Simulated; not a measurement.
Reactions of `F[SiH](F)[SiH3]`.

Isolated molecules relaxed with PBE0-D4/def2-TZVP; ΔE leaves out vibrations. CCSD(T)/CBS adds triple-zeta CCSD(T) − MP2 to the extrapolated MP2 energy (def2 sets, frozen cores). This one scheme is used for every species. DFT in def2-TZVPP. Open shells (•) are unrestricted, without spin–orbit coupling. For Ge outer-core shells are correlated without core-valence functions, which leaves a few kJ/mol of doubt a bond. Scalar relativity is left out up to krypton. Each species was taken in one conformer, which may not be the lowest.

| reaction | PBE0-D4 (kJ/mol) | MP2/CBS(def2) (kJ/mol) | B2PLYP (kJ/mol) | PBE-D4 (kJ/mol) | CCSD(T)/CBS(def2) (kJ/mol) |
| --- | --- | --- | --- | --- | --- |
| `F[SiH](F)[SiH3]` + `NC(=O)S` → `O=C(S)N[SiH3]` + `F[SiH2]F` | -47 | -77 | -65 | -40 | -67 |
| `F[SiH](F)[SiH3]` + `C=CN(C)[SiH3]` → `C=C[Si](F)(F)[SiH3]` + `CN[SiH3]` | -27 | -29 | -30 | -24 | -33 |
| `F[SiH](F)[SiH3]` + `C[NH][GeH3]` → `[SiH3][NH][GeH3]` + `C[SiH](F)F` | -150 | -177 | -164 | -140 | -165 |
| `F[SiH](F)[SiH3]` + `O=CO` → `O=CO[SiH3]` + `F[SiH2]F` | -70 | -101 | -93 | -61 | -92 |
| `F[SiH](F)[SiH3]` + `O[SiH2]S` → `F[SiH](F)O[SiH2]S` + SiH₄ | -134 | -157 | -153 | -121 | -151 |
| `F[SiH](F)[SiH3]` → `F[SiH]F`• + `[SiH3]`• | 327 | 340 | 322 | 323 | 343 |
| `F[SiH](F)[SiH3]` + `CC[SiH2][SiH2]F` → `CC[SiH](F)[SiH3]` + `F[SiH2][SiH2]F` | 23 | 22 | 22 | 23 | 23 |
| `F[SiH](F)[SiH3]` + `[CH3]`• → `F[SiH](F)[SiH2]`• + CH₄ | -87 | -86 | -80 | -94 | -79 |
| `F[SiH](F)[SiH3]` + H–F → `F[SiH](F)F` + SiH₄ | -155 | -177 | -180 | -148 | -172 |
| `F[SiH](F)[SiH3]` + `N[SiH2]F` → `F[SiH2]N[SiH](F)F` + SiH₄ | -82 | -102 | -95 | -73 | -96 |

Largest T1 diagnostic: 0.016, for `O=CO`.

Wall-clock times of runs on species here (2 to 14 atoms): PBE-D4/def2-TZVPP single point (27 runs), 0.2 to 6.5 s each on 2 to 4 threads, plus one NVIDIA H100 GPU for one of the runs; PBE0-D4/def2-TZVP vibrational analysis (22 runs), 1.2 s to 4.4 min each on 2 to 4 threads. They ran on various AMD EPYC, Arm Neoverse and Intel Xeon processors (where recorded). Some hosts and some GPUs were shared, and the program was a development build.
